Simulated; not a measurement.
H$_{8}$NSi$_{3}$, charge +1, singlet, at a GFN2-xTB geometry (a state made from the parent by changing its charge). Base run: PBE0/def2-SVP.

The program was given this input:
Input:
```yaml
crystal:
  periodic: [false, false, false]
  atoms:
    - {symbol: Si, position_ang: [-1.55075313, 0.89716388, -0.06912409]}
    - {symbol: N, position_ang: [-0.10998865, 0.06363220, -0.00490269]}
    - {symbol: Si, position_ang: [0.01475963, -1.74910214, -0.26822658]}
    - {symbol: Si, position_ang: [1.50349821, 0.87073790, 0.33590221]}
    - {symbol: H, position_ang: [-2.77609335, 0.16803312, -0.33254431]}
    - {symbol: H, position_ang: [-1.54522544, 2.33199805, 0.13992357]}
    - {symbol: H, position_ang: [0.78229816, -1.87956521, -1.50035757]}
    - {symbol: H, position_ang: [-1.37520083, -2.18525342, -0.38689204]}
    - {symbol: H, position_ang: [0.69207057, -2.24524977, 0.92246084]}
    - {symbol: H, position_ang: [1.91513349, 0.31900846, 1.62059431]}
    - {symbol: H, position_ang: [1.18338014, 2.29622827, 0.37834173]}
    - {symbol: H, position_ang: [2.34849174, 0.48618017, -0.78692921]}
basis:
  gaussian:
    orbitals: def2-SVP
hamiltonian:
  xc: pbe0
total_charge: 1
```

Variants of this job, named by their change:

| change | ΔE vs base (mEh) |
|---|---|
| base | 0.000 |
| point_charge = charge:-1.0 position_ang:-1.1999, 0.8713, 5.6808 | -88.929 |
| fitting.mean_field = def2-universal-JKFIT | -0.159 |
| fitting.mean_field = cc-pVTZ-JKFIT | -0.077 |
| final_grid = 14, 28, 59 | 0.000 |
| accuracy = high | -0.052 |
| final_grid = 4, 8, 17 | 0.047 |
| point_charge = charge:1.0 position_ang:-1.4186, 1.7631, -5.3971 | 89.140 |
| point_charge = charge:0.5 position_ang:5.667, -1.3574, 1.3966 | 40.137 |
| lower_state_search = light | 0.000 |
| lower_state_search = full | 0.000 |
